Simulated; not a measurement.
Q: The mean radii <r> (bohr) of the occupied orbitals of an atom or ion are listed with their occupations. All-electron calculation, scalar-relativistic Kohn-Sham, PBE, spin-unpolarised, spherical densities, point nucleus. Program: a radial shooting solver on a logarithmic mesh with Libxc functionals.

| orbital | occ. | <r> |
|---|---|---|
| 1s | 2 | 0.01277 |
| 2s | 2 | 0.05333 |
| 2p | 6 | 0.05026 |
| 3s | 2 | 0.1326 |
| 3p | 6 | 0.1357 |
| 3d | 3 | 0.1218 |

Name the element and its charge.

A: Z = 96, curium, charge +75: Cm75+ in [Ar] 3d3. The 1s radius gives Z: for a bare nucleus <r> = (2 gamma + 1)/(2Z) with gamma = sqrt(1 - (Z/c)^2), 0.01264 bohr for Z = 96, and screening makes it slightly larger (0.01277 here). The occupations add up to 21, and the charge is Z minus that.

Timing: the run behind this took 0.1 s of wall time on one thread (processor not recorded).
